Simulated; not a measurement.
Reactions of CH8ClNSi2, SMILES `NC[SiH2][SiH2]Cl`.

Program: an electronic-structure code. Geometries: PBE0-D4/def2-TZVP. ΔE: electronic, gas phase. CCSD(T)/CBS is the MP2 limit (def2-TZVPP, def2-QZVPP) plus CCSD(T) − MP2 in def2-TZVPP, frozen cores. This one scheme is used for every species, atoms too. DFT in def2-TZVPP. Open shells (•) are unrestricted, without spin–orbit coupling. Spin–orbit coupling would lower the free atoms: a little for C, Cl, Si. For Ge outer-core shells are correlated without core-valence functions, so the limit isn't a true one: a few kJ/mol of doubt a bond, and 10 to 20 or more in all where bonds break to atoms. Scalar relativity is left out up to krypton. One conformer a species, not always the lowest.

| reaction | CCSD(T)/CBS(def2) (kcal/mol) |
| --- | --- |
| `NC[SiH2][SiH2]Cl` + `F[SiH](F)S` → `F[SiH](F)S[SiH2]Cl` + `NC[SiH3]` | -15.7 |
| `NC[SiH2][SiH2]Cl` + `N[SiH3]` → `[SiH3]N[SiH2][SiH2]Cl` + CH₃NH₂ | ? |
| `NC[SiH2][SiH2]Cl` + `N=C(N)BF` → `NC[SiH2]BF` + `N=C(N)[SiH2]Cl` | 12.1 |
| `NC[SiH2][SiH2]Cl` + `CCO` → `CCO[SiH2]Cl` + `NC[SiH3]` | ? |
| `NC[SiH2][SiH2]Cl` + `O[SiH2][S][GeH3]` → `O[SiH2][SiH2][SiH2]Cl` + `NC[S][GeH3]` | 23.8 |
| `NC[SiH2][SiH2]Cl` + `OBN[SiH3]` → `[SiH3]N[SiH2][SiH2]Cl` + `NCBO` | 9.1 |
| `NC[SiH2][SiH2]Cl` → C• + Cl• + 8 H• + N• + 2 Si• | 1016.0 |
| `NC[SiH2][SiH2]Cl` → `NC([SiH3])[SiH2]Cl` | -0.7 |
| `NC[SiH2][SiH2]Cl` → `[SiH3]CN[SiH2]Cl` | ? |
| `NC[SiH2][SiH2]Cl` + `BC` → `CB[SiH2]Cl` + `NC[SiH3]` | 4.0 |

Problem. Fill in the missing values. (An estimate is asked.)

Solution. Computed: `NC[SiH2][SiH2]Cl` + `N[SiH3]` → `[SiH3]N[SiH2][SiH2]Cl` + CH₃NH₂: -15.6 kcal/mol; `NC[SiH2][SiH2]Cl` + `CCO` → `CCO[SiH2]Cl` + `NC[SiH3]`: -25.9 kcal/mol; `NC[SiH2][SiH2]Cl` → `[SiH3]CN[SiH2]Cl`: -16.2 kcal/mol.

Largest T1 diagnostic: 0.014, for `N=C(N)BF`.

Wall times of runs on species here (6 to 13 atoms): PBE0-D4/def2-TZVPP single point (21 runs), 0.6 to 10 s each; MP2/def2-QZVPP single point (18 runs), 4.9 to 62 s each; PBE0-D4/def2-TZVP relaxation (21 runs), 4 s to 2.3 min each; PBE0-D4/def2-TZVP vibrational analysis (14 runs), 15 s to 5.1 min each. They ran on 2 to 4 threads of various AMD EPYC, Arm Neoverse and Intel Xeon processors (where recorded). Some hosts were shared, so the times are rough. The program was a development build.
